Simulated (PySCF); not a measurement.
Compounds:
1. SMILES C=C[C@@H]1C[C@H](C(=O)Cl)[C@H]1C, C8H11ClO
2. SMILES C=C[C@@]1(C(=O)Cl)CC1(C)C, C8H11ClO
3. `C(C/C=C(/C#C)C#N)(=C)C`, C9H9N
4. SMILES COC(=O)[C@@]1(C#N)O[C@H]1F, C5H4FNO3
5. SMILES C=C/C(C)=C(\CC)C(=O)Cl, C8H11ClO
6. SMILES [SiH2](C)[Si]([SiH3])([SiH3])[SiH3], CH14Si5
7. SMILES C=C/C=C\c1ccncc1, C9H9N

One computed conformer, non-relativistic Hamiltonian, isolated molecule, averaged over atoms made equivalent by symmetry, fast rotation or ring inversion. GIAO PBE0/pcSseg-1 shieldings; geometry from GFN2-xTB; PySCF 2.14.

Shifts are taken against calculated references (same method and geometry level): ¹H (31.72 ppm) and ¹³C (186.93 ppm) against TMS. Shifts are as computed. Against solution values, carbons near 30 ppm lie about +3 ppm off and those near 130 ppm about +5 ppm; carbons on Cl a further +6 ppm. Of 1211 compounds with measured shifts, 218 miss one by over three times the rms of a fit or turn the order of signals round; such compounds aren't used in these exercises. Carbons bonded to Cl come out too deshielded.

Task: Which show a ¹³C signal below 10 ppm?

Result: 6 (-7.5: methyl carbon bonded to Si).

Task: Which show a ¹H signal below 0.7 ppm from a carbon-bound hydrogen?

Result: 6 (0.25: hydrogen on a methyl carbon bonded to Si).

Task: Which give exactly 7 ¹³C signals?

Result: 7 (δ 156.0, 150.4, 142.2, 141.3, 137.5, 129.5, 128.6).

Time and hardware: 7 timed runs behind this (PBE0/pcSseg-1 NMR shielding; inputs of 14 to 21 atoms) needed 22 s to 3.2 min of wall time each (median 40 s), on one thread of Arm Neoverse V1 or Arm Neoverse V2 (where recorded). Some hosts were shared, so the times are rough.
